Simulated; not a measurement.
All-electron atom: the terbium ion Tb+ in [Xe] 4f7 5d2 6s1 (not the ground configuration).

Calculated with a radial shooting solver on a logarithmic mesh with Libxc functionals: scalar-relativistic Kohn-Sham, SCAN, spin-unpolarised, spherical densities, finite nucleus; meta-GGA in the generalised Kohn-Sham scheme; Fermi nuclear charge, rms radius 5.06 fm.

Energy parts (hartree):
total: -11709.0258
kinetic: 12601.5757
electron-nucleus: -28566.2946
Hartree: 4511.6709
exchange-correlation: -255.9778

Orbitals (lengths in bohr, moments of r in powers of bohr; r(max) is where P^2 peaks):
orbital  occ.  eigenvalue (hartree)   r(max)   <1/r>      <r>
1s          2             -1909.070  0.01364   73.09  0.02151
2s          2             -317.9671  0.07742   16.99  0.09145
2p          6             -282.4737  0.06281   15.81  0.08089
3s          2             -71.57128   0.2194   6.252   0.2390
3p          6             -60.54651   0.2156   5.861   0.2379
3d         10             -46.18823   0.1767   5.551   0.2167
4s          2             -14.98137   0.5044   2.631   0.5399
4p          6             -11.32002   0.5261   2.420   0.5711
4d         10              -6.28198   0.5451   2.140   0.6185
5s          2              -2.30553    1.156   1.032    1.286
5p          6              -1.39663    1.310  0.8761    1.495
4f          7              -0.81483   0.5437   1.621   0.7942
6s          1              -0.36606    3.083  0.3621    3.483
5d          2              -0.35272    1.825  0.5555    2.351

The highest occupied level is 5d at -9.598 eV. The electron density at the nucleus is 7.201e+05 e/bohr^3 (large components only). The density falls to 0.001 e/bohr^3 at r = 4.59 bohr.

Cost: the run behind this needed 0.13 s of wall time on one thread (processor not recorded).
